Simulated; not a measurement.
Fm2+, 98 electrons, occupied as [Rn] 5f12.

Method: scalar-relativistic Kohn-Sham, BP86, spin-polarised, spherical densities, finite nucleus; open shells are filled with parallel spins first (spin-orbit coupling, left out, can overturn this in heavy ions); Fermi nuclear charge, rms radius 5.89 fm (estimated from 0.836 A^(1/3) + 0.57 fm); computed with a radial shooting solver on a logarithmic mesh with Libxc functionals.

Energy parts (eV):
| part | energy |
|---|---|
| total | -944104.60 |
| kinetic | 1153484.94 |
| electron-nucleus | -2428462.84 |
| Hartree | 345927.40 |
| exchange-correlation | -15054.10 |

Orbitals (lengths in bohr, moments of r in powers of bohr; r(90%) holds 90 % of the orbital's charge):
orbital,occ.,eigenvalue (eV),r(90%)
1s down,1,-142587.5,0.0224
1s up,1,-142587.5,0.0224
2s up,1,-27565.04,0.0790
2s down,1,-27565.04,0.0790
2p up,3,-22163.10,0.0789
2p down,3,-22163.09,0.0789
3s up,1,-7150.669,0.191
3s down,1,-7150.390,0.191
3p up,3,-5679.100,0.204
3p down,3,-5678.802,0.204
3d up,5,-4561.676,0.193
3d down,5,-4561.440,0.193
4s up,1,-1916.581,0.399
4s down,1,-1916.404,0.399
4p up,3,-1437.513,0.439
4p down,3,-1437.368,0.439
4d up,5,-1011.806,0.464
4d down,5,-1011.644,0.464
4f up,7,-581.3829,0.467
4f down,7,-581.1203,0.467
5s up,1,-450.9698,0.798
5s down,1,-450.1538,0.798
5p up,3,-297.4415,0.913
5p down,3,-296.4038,0.913
5d up,5,-151.8597,1.08
5d down,5,-150.6685,1.08
6s up,1,-75.1780,1.78
6s down,1,-74.1733,1.79
6p up,3,-40.0888,2.31
6p down,3,-39.3950,2.32
5f up,7,-20.3052,1.78
5f down,5,-19.1905,1.81

The highest occupied level is 5f down at -19.191 eV. Spin moment in Bohr magnetons: 2.

The run behind this took 0.66 s (wall time) on one thread (processor not recorded).
